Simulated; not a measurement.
Reactions of C2H6S2Si (`CS[Si]SC`).

Program: an electronic-structure code. Geometries: PBE0-D4/def2-TZVP. ΔE: electronic, gas phase. CBS: MP2 limit from def2 TZ/QZ plus the TZ coupled-cluster correction, frozen cores. This one scheme is used for every species. Triplets are unrestricted, without spin–orbit coupling. For Ge outer-core shells are correlated without core-valence functions, which leaves a few kJ/mol of doubt a bond. Scalar relativity is left out up to krypton. One conformer a species, not always the lowest. Close contacts that the SMILES don't draw, and that count in the energies: S···Si 2.68 Å in `C[SiH]1CSS1`.

(1) Order these by ΔE at CCSD(T)/CBS, lowest first. (Best estimate.)
A. `CS[Si]SC` → `[CH2]` (triplet) + `CS[Si]S`
B. `CS[Si]SC` → `C[SiH]1CSS1`
C. `CS[Si]SC` + `[OH][Ge][SH]` → `C[O][Ge][SH]` + `CS[Si]S`
D. `CS[Si]SC` + `C[SiH](S)Cl` → `CS[Si]Cl` + `CS[SiH](C)S`

Largest T1 diagnostic: 0.015, for `C[O][Ge][SH]`.

Results:

(1) B (-46.6 kJ/mol), D (-11.2 kJ/mol), C (+25.6 kJ/mol), A (+400.1 kJ/mol).

Wall times of runs on species here (3 to 13 atoms): PBE0-D4/def2-TZVP relaxation (9 runs), 2.4 to 81 s each; PBE0-D4/def2-TZVP vibrational analysis (6 runs), 1.9 s to 4 min each. They ran on 2 to 4 threads of AMD EPYC 7R13 or Arm Neoverse V1 (where recorded). Some hosts were shared with other jobs. The program was a development build.
